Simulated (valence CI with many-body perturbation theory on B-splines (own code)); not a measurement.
# Forbidden lines of Mc⁷⁶⁺

Calculated by valence CI with perturbative core correlation (CI+MBPT): three valence electrons over a frozen Dirac-Fock core [Kr], a basis of 9 s, 9 p, 10 d, 8 f, 5 g, 3 h, 1 i functions for each j, with the one-electron correlation potential Σ1 (screened to all orders), the two-electron term Σ2, the three-electron term Σ3, Breit, model QED; selected single and double excitations, second order for the rest (own B-spline code, finite nucleus).

No measured spectrum was set against this ion. As an estimate, large intervals hold to a few tenths of a per cent, small ones and those within an open d or f shell to about a per cent. The list stops below the first excitations out of the core. Only levels of the ground parity were solved; by the run's estimate the other parity begins above the list, which can be wrong where configurations are misplaced. The start configuration was taken from a lighter ion of the sequence.

Lines 1 to 9 of 9 in falling wavelength, among levels below 2111800 cm⁻¹, chosen from the decays that carry over 1 % of a level's rate. Wavelengths and rates use the calculated energies. Electric multipoles are in the length gauge, E1 and E2 with the static RPA response of the core. S is in atomic units (e²a₀⁴ for E2 and M2, e²a₀⁶ for E3), for M1 in squared Bohr magnetons. Weak lines are less certain than strong ones. Lines between different terms over intervals too small for the method are left out, as are lines whose strength nearly cancels. The highest levels of a list are the least certain.

Levels are named by their leading jj configuration (3d3/2^4 stands for four electrons in 3d with j = 3/2), which in mixed levels can hold well under half, so a name can repeat and another be missing. Letters in brackets count levels of one name in rising energy.

```tsv
λ vac (Å)	Upper	Lower	Type	A (s⁻¹)	S (a.u.)
1718	(4d3/2^2 4d5/2) J=9/2	(4d3/2^2 4d5/2) J=5/2 [a]	E2	1.72e-04	2.30e-05
1564	(4d3/2^2 4d5/2) J=7/2	(4d3/2^2 4d5/2) J=5/2 [a]	M1	2.26e+03	2.56e+00
70.33	(4d3/2^2 4d5/2) J=5/2 [a]	(4d3/2^3) J=3/2	M1	5.88e+07	4.55e+00
68.85	(4d3/2^2 4d5/2) J=3/2	(4d3/2^3) J=3/2	M1	4.53e+07	2.19e+00
67.30	(4d3/2^2 4d5/2) J=7/2	(4d3/2^3) J=3/2	E2	1.36e+05	1.35e-03
67.29	(4d3/2^2 4d5/2) J=1/2	(4d3/2^3) J=3/2	M1	1.65e+07	3.72e-01
67.29	(4d3/2^2 4d5/2) J=1/2	(4d3/2^3) J=3/2	E2	3.10e+05	7.65e-04
61.30	(4d3/2^2 4d5/2) J=5/2 [b]	(4d3/2^3) J=3/2	M1	3.08e+06	1.58e-01
61.30	(4d3/2^2 4d5/2) J=5/2 [b]	(4d3/2^3) J=3/2	E2	1.12e+05	5.20e-04
```

The calculation behind this took 50 s (wall time) on one thread of Arm Neoverse V1. The host was shared with other jobs, which can slow a run.
